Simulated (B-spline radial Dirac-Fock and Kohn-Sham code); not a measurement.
# Scattering functions of Es

System: neutral einsteinium, [Rn] 5f11 6d1 7s1 (not the ground configuration).

Level of theory: configuration-average Dirac-Fock orbitals; an atomic code on a B-spline grid. f₀ is the Fourier transform of the spherical electron density, S the Waller-Hartree incoherent function, and s = sin θ/λ.

```tsv
s (Å⁻¹)	f₀	S
0	99.000	0.000
0.05	97.363	2.117
0.1	93.737	5.564
0.15	89.342	9.055
0.2	84.576	12.361
0.25	79.716	15.339
0.3	75.009	18.094
0.35	70.616	20.720
0.4	66.606	23.226
0.45	62.982	25.596
0.5	59.712	27.832
0.6	54.060	31.985
0.7	49.333	35.809
0.8	45.310	39.334
0.9	41.841	42.591
1	38.812	45.621
1.1	36.128	48.437
1.2	33.711	51.024
1.4	29.455	55.458
1.6	25.781	59.022
1.8	22.630	62.014
2	20.016	64.673
2.5	15.655	70.504
3	13.301	75.390
3.5	11.626	79.256
4	10.074	82.196
5	7.409	86.290
6	5.775	89.101
```

f₀ starts at the number of electrons, 99, and has fallen to half at s ≈ 0.70 Å⁻¹. The sum of ⟨r²⟩ over the electrons is 99.62 bohr². It fixes the forward electron scattering factor, f_e(0) = (a₀/3)Σ⟨r²⟩ = 17.572 Å.

Values without a named source are computed, but for edge energies of neutral atoms, which are taken from tables.
